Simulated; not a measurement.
Valence configurations of the hassium ion Hs2+ (all share [Rn]). All-electron calculation, scalar-relativistic Kohn-Sham, PBEsol, spin-polarised, spherical densities, finite nucleus; open shells are filled with parallel spins first (spin-orbit coupling, left out, can overturn this in heavy ions); Fermi nuclear charge, rms radius 5.97 fm (estimated from 0.836 A^(1/3) + 0.57 fm). Program: a radial shooting solver on a logarithmic mesh with Libxc functionals. Energies are relative to 5f14 6d5 7s1; eigenvalues in eV for spin up.

| valence | E (eV) | moment (Bohr magnetons) | e(5f) | e(6d) | e(7p) | e(7s) |
|---|---|---|---|---|---|---|
| 5f14 6d5 7s1 | 0.000 | 6 | -62.358 | -24.410 | - | -25.066 |
| 5f14 6d4 7s2 | 2.533 | 4 | -64.598 | -25.465 | - | -25.563 |
| 5f14 6d6 | 4.072 | 4 | -60.403 | -22.802 | - | - |
| 5f14 6d4.5 7s1 7p0.5 | 5.062 | 6 | -64.425 | -25.855 | -15.415 | -26.150 |
| 5f14 6d4 7s1 7p1 | 10.442 | 6 | -66.490 | -27.274 | -16.195 | -27.200 |
| 5f14 6d3 7s1 7p2 | 22.173 | 6 | -70.617 | -30.037 | -17.650 | -29.199 |
| 5f13.5 6d5 7s1 7p0.5 | 24.581 | 7 | -67.696 | -26.655 | -15.561 | -26.505 |
| 5f13 6d6 7s1 | 43.252 | 6 | -68.983 | -25.640 | - | -25.537 |
| 5f13 6d5 7s2 | 43.274 | 6 | -71.218 | -27.126 | - | -26.303 |
| 5f12 6d7 7s1 | 90.628 | 6 | -75.621 | -26.814 | - | -25.927 |

NIST lists [Rn] 5f14 6d5 7s1 as the ground configuration; this level of theory agrees among the configurations tried. The energies are those of spherical high-spin densities, not of single terms.

Timing: 10 timed runs behind this took 0.34 to 0.36 s of wall time each (median 0.34 s), on one thread (processor not recorded).
